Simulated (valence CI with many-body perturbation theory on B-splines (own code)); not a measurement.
**Fr⁷⁴⁺ in brief**

Level of theory: configuration interaction combined with many-body perturbation theory (CI+MBPT): three valence electrons over a frozen Dirac-Fock core [Ne], a basis of 11 s, 11 p, 10 d, 8 f, 5 g, 2 h functions for each j, with the one-electron correlation potential Σ1 (screened to all orders), the two-electron term Σ2, the three-electron term Σ3, Breit, model QED; selected single and double excitations, second order for the rest, scaled by the run's own slope (own B-spline code, finite nucleus).

No measured spectrum was set against this ion. As an estimate, large intervals hold to a few tenths of a per cent, small ones and those within an open d or f shell to about a per cent.

Levels are named by their leading jj configuration (3d3/2^4 stands for four electrons in 3d with j = 3/2), which in mixed levels can hold well under half, so a name can repeat and another be missing.

Rates and lifetimes use the calculated energies. Strong lines usually hold to 10 to 20 %, long lifetimes can be off by a factor of two.

**Question.** What is the ground level?

**Answer.** (3s^2 3p1/2) J=1/2, composition 100 % 3s²3p ²P°, g = 0.638.

**Question.** How well does LS coupling describe the low levels?

**Answer.** Among the lowest 20 levels the leading LS term, summed over configurations, holds 59 % on average. For single configurations the figures are 56 % in LS and 92 % in jj coupling. Terms mix most in the J = 3/2 level at 10091 × 10³ cm⁻¹, where the leading one holds 32 %.

**Question.** What is the ionisation energy?

**Answer.** 10070 eV; NIST lists 10070 ± 90 eV (theoretical).

**Question.** Where does the other parity begin?

**Answer.** At (3s 3p1/2^2) J=1/2, 1775.0 × 10³ cm⁻¹.

**Question.** Among levels below 39669 × 10³ cm⁻¹, which E1 lines absorb most strongly from the ground level?

**Answer.** to (3s^2 3d3/2) J=3/2 at 1.139 nm, f = 0.641; to (3s 3p1/2 3p3/2) J=1/2 at 1.193 nm, f = 0.258; to (3s 3p1/2 4p1/2) J=3/2 at 0.2563 nm, f = 0.196.

**Question.** Name the longest-lived excited levels whose lifetime is computed, and their main decay.

**Answer.** (3s 3p3/2 3d5/2) J=9/2 at 17789 × 10³ cm⁻¹ lives 426 ps, mostly by M1 to (3s 3p1/2 3d5/2) J=7/2; (3s^2 3p3/2) J=3/2 at 6432.8 × 10³ cm⁻¹ lives 186 ps, mostly by E1 to (3s 3p1/2^2) J=1/2.

Timing: the calculation behind this needed 30 s of wall time on one thread of AMD EPYC 9R45 (Zen 5). The host was shared, so the time is rough.
